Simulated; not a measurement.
Pulling on the Ga1–I4 bond in GaH2I (SMILES [GaH2][I]) (multiplicity 1 held, fragments rigid). Energies count from the point at 2.512 Å.
Geometry at that point (charge 0, multiplicity 1):
```
atom    x (Å)    y (Å)    z (Å)
----  -------  -------  -------
Ga    -0.8210  -1.2760   0.2151
H     -0.2706  -2.2651   1.2873
H     -2.0992  -1.4179  -0.6664
I      0.5249   0.8158  -0.1375
```

| level | energy at R = 8.039 Å (eV) | cost |
|---|---|---|
| U-HF/def2-TZVPP | 2.738 | - |
| R-PBE/def2-TZVPP | 3.828 | ×1 |
| U-PBE/def2-TZVPP | 3.451 | - |
| R-r2SCAN/def2-TZVPP | 4.179 | ×2 |
| U-r2SCAN/def2-TZVPP | 3.552 | - |
| R-B3LYP/def2-TZVPP | 4.101 | ×1 |
| U-B3LYP/def2-TZVPP | 3.421 | - |
| R-wB97X-V/def2-TZVPP | 5.645 | ×2 |
| R-MP2/def2-TZVPP | 4.634 | - |
| U-MP2/def2-TZVPP | 3.710 | - |
| R-SCS-MP2/def2-TZVPP | 4.395 | - |
| U-SCS-MP2/def2-TZVPP | 3.627 | - |
| R-CCSD/def2-TZVPP | 4.348 | - |
| R-CCSD(T)/def2-TZVPP | 0.512 | ×5 |
| U-CCSD(T)/def2-TZVPP | 3.612 | - |
| CASSCF(6,4)/def2-TZVPP | 3.160 | - |
| SC-NEVPT2 on CASSCF(6,4)/def2-TZVPP | 3.642 | - |
| FIC-NEVPT4(SD) on CASSCF(6,4)/def2-TZVPP | 3.625 | - |
| FIC-MRCISD on CASSCF(6,4)/def2-TZVPP | 3.536 | - |
| FIC-MRCISD+Q on CASSCF(6,4)/def2-TZVPP | 3.594 | - |

The rows run from 0.512 (R-CCSD(T)/def2-TZVPP) to 5.645 eV (R-wB97X-V/def2-TZVPP). At this distance coupled cluster on a closed-shell reference fails: R-CCSD ends too high (4.348 eV) and R-CCSD(T) has turned over and fallen far too low (0.512 eV), so neither is the energy of breaking the bond, for which U-CCSD(T) gives 3.612 eV and FIC-MRCISD+Q 3.594 eV. In def2-TZVPP the value moves U-HF 2.738, U-MP2 3.710, U-CCSD(T) 3.612, a shift of 0.874 from U-HF to U-CCSD(T). The 4 R-functionals in def2-TZVPP without D3 or D4 span 1.818, from R-PBE to R-wB97X-V.

Restricted levels (R-, RO-) in cc, def2 and unpolarised 6-31G sets keep to the state of the molecule at rest. Unrestricted levels (U-) break spin symmetry where that is lower. Active spaces are followed from a long bond inwards. Levels need not reach the same state.

Correlated levels freeze the cores. Filled d and f shells under p-block atoms count as core.

Doubts at one or more of the structures used: a spin-contaminated determinant (U-HF/def2-TZVPP, U-PBE/def2-TZVPP, U-r2SCAN/def2-TZVPP, U-B3LYP/def2-TZVPP, U-MP2/def2-TZVPP, U-SCS-MP2/def2-TZVPP, U-CCSD(T)/def2-TZVPP); a restricted determinant that unrestricted orbitals would lower (R-PBE/def2-TZVPP, R-r2SCAN/def2-TZVPP, R-B3LYP/def2-TZVPP, R-wB97X-V/def2-TZVPP, R-MP2/def2-TZVPP, R-SCS-MP2/def2-TZVPP, R-CCSD/def2-TZVPP, R-CCSD(T)/def2-TZVPP); other coupled-cluster roots lie near (R-CCSD/def2-TZVPP, R-CCSD(T)/def2-TZVPP); T1 above 0.05 (R-CCSD/def2-TZVPP, R-CCSD(T)/def2-TZVPP); active orbitals that take no part (CASSCF(6,4)/def2-TZVPP, SC-NEVPT2 on CASSCF(6,4)/def2-TZVPP, FIC-NEVPT4(SD) on CASSCF(6,4)/def2-TZVPP, FIC-MRCISD on CASSCF(6,4)/def2-TZVPP, FIC-MRCISD+Q on CASSCF(6,4)/def2-TZVPP).

Programs: an electronic-structure code. Values without a source in brackets are computed. In def2 rows elements past Kr take small-core potentials, without spin–orbit coupling.

Costs are rough ratios of core time to R-PBE/def2-TZVPP (about 3 s over the structures, on one shared machine); a dash marks a level with no comparable run of its own.
